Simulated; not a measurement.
Consider the ligand exchange at a Ga–Se bond: `C[Se][GaH2]` + `PS` → `S[PH][GaH2]` + `C[SeH]`.

Isolated molecules relaxed with PBE0-D4/def2-TZVP; ΔE leaves out vibrations. CCSD(T)/CBS adds triple-zeta CCSD(T) − MP2 to the extrapolated MP2 energy (def2 sets, frozen cores). This one scheme is used for every species. DFT in def2-TZVPP. For Ga, Se outer-core shells are correlated without core-valence functions, which leaves a few kJ/mol of doubt a bond. Scalar relativity is left out up to krypton. One conformer a species, not always the lowest. Close contacts that the SMILES don't draw, and that count in the energies: Ga···S 2.53 Å in `S[PH][GaH2]`.

CCSD(T)/CBS gives +12.3 kcal/mol.

(1) Another level gave +12.1 kcal/mol. Which?
A. HF/def2-TZVPP
B. r2SCANh/def2-TZVPP
C. CAM-B3LYP/def2-TZVPP
D. LDA (SPW92)/def2-TZVPP

Largest T1 diagnostic among the species: 0.014.

## Answers

(1) B. r2SCANh 12.1, CAM-B3LYP 14.5, LDA (SPW92) 8.8, HF/def2-TZVPP 19.3 kcal/mol.

Leaving LDA and LC-ωPBE aside and taking each functional with its dispersion term where it has one, the values, not all of them listed here, spread over 4.3 kcal/mol, from PBE-D4 to BHLYP-D4. LDA lies −2.5 kcal/mol from PBE without D4. In def2-TZVPP, CCSD(T) changes the Hartree–Fock value by −7.2 kcal/mol (the triples alone add −1.2 kcal/mol) and MP2 changes it by −7.1 kcal/mol. From PBE to PBE0 (25 % exact exchange), in def2-TZVPP and without D4, ΔE moves by +0.9 kcal/mol.

CCSD(T)/CBS has its own doubt, a few kJ/mol and more with outer-core shells, so smaller differences from it don't rank the levels.

Wall times of runs on species here (5 to 8 atoms): LC-wPBE/def2-TZVPP single point (3 runs), 1.1 to 1.9 s each; PBE-D4/def2-TZVPP single point (4 runs), 0.95 to 1.9 s each; PBE0-D4/def2-TZVP relaxation (4 runs), 6 to 37 s each; PBE0-D4/def2-TZVP vibrational analysis (4 runs), 20 to 91 s each. They ran on 2 to 4 threads of AMD EPYC 9R45 or Arm Neoverse V1 (where recorded). Some hosts were shared with other jobs. The program was a development build.
